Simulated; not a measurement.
Born–Oppenheimer molecular dynamics of C2H8OSi2 (13 atoms, charge 0, multiplicity 1). It goes on from the last frame of an earlier run, with new velocities.

Method: RKS PBE0/STO-3G.

```
ensemble        : NVT, Nosé–Hoover chain
time step       : 0.5 fs
steps asked     : 266
set temperature : 400 K
thermostat      : time constant 50 fs, chain length 5
seed            : 706804
```

Frames 2.5 fs apart, positions in Å, forces in eV/Å.

Velocities at 70.0 fs (Å/ps):

```
C 4.31 -3.81 -4.75
O -2.82 4.23 -2.27
C -0.83 -3.43 -4.50
Si -4.40 -1.81 3.74
Si 5.04 2.36 0.87
H 8.67 17.02 18.39
H 16.13 14.31 -4.82
H -2.22 -19.62 -10.04
H 7.92 -15.88 19.18
H -37.65 20.89 1.32
H -13.20 0.62 12.41
H -3.42 1.10 -6.99
H 9.10 -14.53 -11.71
```

```xyz
13
Properties=species:S:1:pos:R:3:forces:R:3 time_fs=70.0 energy_less_start_eV=0.397 T=312
C -1.993 -0.804 0.003 0.93 2.70 2.82
O -0.909 -0.412 0.985 -0.85 -1.69 -0.04
C 0.042 0.417 0.320 -1.66 0.72 -2.30
Si 1.295 -0.097 -1.016 0.74 0.76 -1.46
Si 1.753 0.845 0.836 0.98 1.29 1.93
H -2.420 0.154 -0.270 -0.95 0.56 -0.57
H -1.687 -1.268 -0.884 1.31 -1.40 -2.06
H -2.749 -1.407 0.492 -0.28 -0.45 0.63
H -0.434 1.284 -0.189 -0.27 0.11 0.62
H 1.532 0.857 -2.123 -0.58 -0.72 0.45
H 1.684 -1.407 -1.360 0.25 -0.91 -0.08
H 1.941 2.291 0.996 -0.03 -0.53 -0.21
H 2.091 0.211 2.066 0.41 -0.43 0.27
13
Properties=species:S:1:pos:R:3:forces:R:3 time_fs=72.5 energy_less_start_eV=0.244 T=427
C -1.981 -0.807 -0.003 0.29 2.07 0.79
O -0.917 -0.405 0.980 -0.61 -2.00 0.35
C 0.037 0.409 0.304 -0.46 -0.33 -0.79
Si 1.285 -0.101 -1.008 0.76 0.71 -1.52
Si 1.766 0.852 0.840 0.30 0.30 1.56
H -2.423 0.199 -0.241 -0.52 -0.97 -0.52
H -1.613 -1.266 -0.946 0.17 -0.03 0.31
H -2.753 -1.462 0.479 0.73 0.40 -0.08
H -0.430 1.264 -0.133 -0.89 1.48 -0.39
H 1.422 0.884 -2.105 -0.34 -0.89 0.36
H 1.659 -1.433 -1.333 0.15 -0.53 -0.12
H 1.933 2.281 0.973 0.10 -0.04 -0.04
H 2.126 0.164 2.045 0.34 -0.17 0.10
13
Properties=species:S:1:pos:R:3:forces:R:3 time_fs=75.0 energy_less_start_eV=0.197 T=472
C -1.967 -0.799 -0.004 0.60 0.83 -1.14
O -0.928 -0.405 0.975 -0.21 -1.73 0.42
C 0.028 0.401 0.283 -0.81 1.22 -0.22
Si 1.276 -0.103 -1.003 0.86 -0.70 -0.94
Si 1.781 0.860 0.847 -0.33 -0.99 1.28
H -2.459 0.194 -0.243 -0.22 -1.18 -0.51
H -1.526 -1.270 -0.997 -0.91 0.92 2.09
H -2.718 -1.497 0.464 0.79 0.51 -0.22
H -0.471 1.316 -0.092 0.04 0.02 -0.07
H 1.290 0.862 -2.068 -0.03 -0.31 -0.51
H 1.641 -1.488 -1.312 -0.16 0.56 0.01
H 1.930 2.270 0.949 0.24 0.56 0.14
H 2.181 0.106 2.028 0.14 0.29 -0.33
13
Properties=species:S:1:pos:R:3:forces:R:3 time_fs=77.5 energy_less_start_eV=0.078 T=566
C -1.949 -0.787 -0.010 0.61 0.32 -0.41
O -0.940 -0.411 0.972 0.39 -0.86 0.42
C 0.016 0.399 0.262 -1.04 2.42 0.70
Si 1.269 -0.107 -1.001 0.86 -1.08 -0.44
Si 1.795 0.866 0.858 -0.95 -1.10 0.59
H -2.511 0.124 -0.276 -0.34 -0.01 -0.49
H -1.486 -1.227 -0.939 -0.44 0.23 0.52
H -2.641 -1.507 0.438 -0.15 -0.31 0.23
H -0.511 1.372 -0.057 0.83 -1.30 0.06
H 1.154 0.820 -2.061 0.18 0.10 -1.08
H 1.615 -1.514 -1.290 -0.27 0.84 0.02
H 1.941 2.286 0.931 0.27 0.28 0.21
H 2.246 0.064 1.993 0.04 0.46 -0.34
13
Properties=species:S:1:pos:R:3:forces:R:3 time_fs=80.0 energy_less_start_eV=0.176 T=508
C -1.930 -0.773 -0.017 -1.45 0.43 1.88
O -0.951 -0.421 0.971 0.95 0.28 0.48
C -0.001 0.407 0.243 0.15 1.17 2.04
Si 1.264 -0.113 -0.999 0.41 0.56 -0.81
Si 1.806 0.870 0.869 -1.58 -0.28 -0.48
H -2.582 0.050 -0.337 -0.09 0.53 -0.11
H -1.465 -1.175 -0.859 1.10 -1.21 -2.62
H -2.568 -1.532 0.425 -0.49 -0.55 0.28
H -0.508 1.362 -0.021 0.29 -0.31 -0.42
H 1.028 0.779 -2.111 0.48 -0.40 -0.41
H 1.573 -1.495 -1.268 -0.11 -0.01 -0.12
H 1.968 2.318 0.925 0.23 -0.47 0.21
H 2.315 0.047 1.940 0.11 0.24 0.09
13
Properties=species:S:1:pos:R:3:forces:R:3 time_fs=82.5 energy_less_start_eV=0.316 T=417
C -1.916 -0.758 -0.018 -1.84 -2.02 -0.89
O -0.958 -0.430 0.972 1.24 1.26 0.39
C -0.018 0.421 0.235 1.82 -0.92 3.02
Si 1.259 -0.117 -0.999 -0.22 2.09 -1.29
Si 1.815 0.873 0.880 -2.02 0.08 -1.28
H -2.655 0.002 -0.403 0.81 0.13 0.59
H -1.395 -1.178 -0.902 -0.28 -0.03 -0.27
H -2.521 -1.585 0.424 -0.02 0.29 -0.26
H -0.490 1.339 -0.010 -0.73 1.50 -0.86
H 0.930 0.714 -2.187 0.81 -0.80 0.45
H 1.525 -1.477 -1.253 0.07 -0.94 -0.18
H 2.009 2.325 0.932 0.19 -0.65 0.18
H 2.391 0.044 1.890 0.18 -0.01 0.41
13
Properties=species:S:1:pos:R:3:forces:R:3 time_fs=85.0 energy_less_start_eV=0.435 T=339
C -1.911 -0.752 -0.022 -0.88 -3.65 -2.83
O -0.960 -0.434 0.974 1.17 1.77 0.11
C -0.026 0.432 0.242 1.49 0.45 2.47
Si 1.254 -0.118 -1.002 -0.33 1.29 -1.24
Si 1.819 0.876 0.888 -2.01 -0.62 -1.32
H -2.685 -0.035 -0.436 0.98 0.23 0.84
H -1.339 -1.186 -0.968 -1.41 0.88 1.68
H -2.477 -1.624 0.410 -0.02 0.58 -0.42
H -0.506 1.386 -0.043 0.00 -0.10 -0.18
H 0.878 0.605 -2.240 0.84 -0.47 0.50
H 1.479 -1.508 -1.247 0.02 -0.41 0.07
H 2.062 2.297 0.949 0.21 -0.06 0.13
H 2.477 0.044 1.862 -0.05 0.10 0.18
13
Properties=species:S:1:pos:R:3:forces:R:3 time_fs=87.5 energy_less_start_eV=0.305 T=435
C -1.911 -0.764 -0.039 0.19 -2.66 -1.29
O -0.959 -0.432 0.976 0.77 1.68 -0.12
C -0.027 0.446 0.260 0.92 1.57 1.29
Si 1.249 -0.116 -1.007 -0.05 -0.53 -0.35
Si 1.819 0.878 0.894 -1.61 -1.34 -1.07
H -2.661 -0.056 -0.423 0.08 0.87 0.48
H -1.357 -1.149 -0.948 -0.57 0.29 0.45
H -2.436 -1.634 0.374 -0.62 -0.18 -0.02
H -0.523 1.430 -0.088 0.67 -1.45 0.59
H 0.874 0.469 -2.267 0.51 0.29 -0.25
H 1.435 -1.560 -1.236 -0.04 0.68 0.40
H 2.128 2.265 0.974 0.19 0.50 0.06
H 2.559 0.049 1.845 -0.44 0.28 -0.17
13
Properties=species:S:1:pos:R:3:forces:R:3 time_fs=90.0 energy_less_start_eV=0.280 T=459
C -1.911 -0.788 -0.062 -0.59 -0.04 2.37
O -0.954 -0.423 0.978 0.21 0.97 -0.31
C -0.022 0.466 0.285 1.26 0.25 0.55
Si 1.243 -0.114 -1.013 0.05 -1.12 0.52
Si 1.816 0.877 0.897 -1.00 -0.82 -1.07
H -2.630 -0.029 -0.379 -0.30 0.67 0.25
H -1.401 -1.099 -0.914 1.45 -0.97 -2.70
H -2.431 -1.652 0.335 -0.79 -0.52 0.21
H -0.506 1.400 -0.101 0.15 -0.31 0.51
H 0.900 0.347 -2.308 0.22 0.74 -0.68
H 1.388 -1.577 -1.201 0.04 0.83 0.54
H 2.205 2.259 1.003 -0.09 0.18 -0.06
H 2.617 0.070 1.818 -0.61 0.13 -0.15
13
Properties=species:S:1:pos:R:3:forces:R:3 time_fs=92.5 energy_less_start_eV=0.182 T=531
C -1.912 -0.814 -0.076 0.28 0.60 0.69
O -0.948 -0.411 0.979 -0.26 -0.03 -0.45
C -0.012 0.488 0.314 1.68 -1.80 0.28
Si 1.237 -0.115 -1.019 -0.18 -0.08 0.29
Si 1.811 0.874 0.898 -0.39 0.26 -1.33
H -2.612 0.032 -0.320 0.23 -0.61 0.13
H -1.381 -1.093 -1.005 -0.05 -0.11 -0.08
H -2.467 -1.695 0.305 -0.05 0.32 -0.07
H -0.483 1.357 -0.087 -0.76 1.65 -0.12
H 0.943 0.267 -2.383 0.25 0.63 0.16
H 1.344 -1.549 -1.135 0.18 -0.08 0.47
H 2.276 2.261 1.028 -0.50 -0.42 -0.19
H 2.641 0.097 1.785 -0.44 -0.33 0.23
13
Properties=species:S:1:pos:R:3:forces:R:3 time_fs=95.0 energy_less_start_eV=0.413 T=375
C -1.913 -0.837 -0.086 1.34 0.98 -0.89
O -0.944 -0.399 0.978 -0.42 -0.89 -0.37
C 0.006 0.501 0.344 0.08 -0.66 -1.18
Si 1.231 -0.116 -1.023 -0.27 0.95 -0.06
Si 1.804 0.872 0.896 0.20 0.53 -1.42
H -2.584 0.062 -0.254 0.18 -1.08 -0.31
H -1.359 -1.097 -1.107 -1.26 0.46 2.29
H -2.509 -1.722 0.273 0.54 0.72 -0.12
H -0.494 1.393 -0.073 0.03 0.44 0.46
H 1.000 0.223 -2.449 0.25 0.41 1.02
H 1.310 -1.526 -1.041 0.26 -0.88 0.32
H 2.318 2.242 1.042 -0.67 -0.37 -0.23
H 2.638 0.105 1.764 -0.26 -0.62 0.49
13
Properties=species:S:1:pos:R:3:forces:R:3 time_fs=97.5 energy_less_start_eV=0.388 T=394
C -1.907 -0.855 -0.099 1.46 1.67 0.48
O -0.941 -0.391 0.976 -0.24 -1.31 -0.12
C 0.025 0.512 0.367 -1.65 0.65 -2.36
Si 1.224 -0.116 -1.028 -0.05 0.33 0.63
Si 1.798 0.871 0.891 0.86 -0.44 -1.06
H -2.548 0.035 -0.207 -0.63 -0.18 -0.75
H -1.403 -1.078 -1.090 -0.37 0.08 0.97
H -2.521 -1.711 0.236 0.39 0.05 0.25
H -0.505 1.457 -0.033 0.85 -0.96 0.91
H 1.071 0.205 -2.460 0.08 0.32 0.84
H 1.290 -1.547 -0.927 0.19 -0.16 0.06
H 2.322 2.204 1.043 -0.48 0.35 -0.13
H 2.618 0.079 1.770 -0.42 -0.40 0.27
```

Of the whole run (133 fs, mean temperature of the second half 431 K): The conserved energy stayed within 0.31 meV per atom of its start (net change 0.085 meV per atom), so the integration is sound. A run of 0.13 ps of so small a system gives no equilibrium averages. Limits of this set-up: minimal basis.

Run time: 9 min on 1 thread of Intel(R) Xeon(R) Platinum 8488C (Sapphire Rapids) (shared host), peak memory 0.12 GiB.
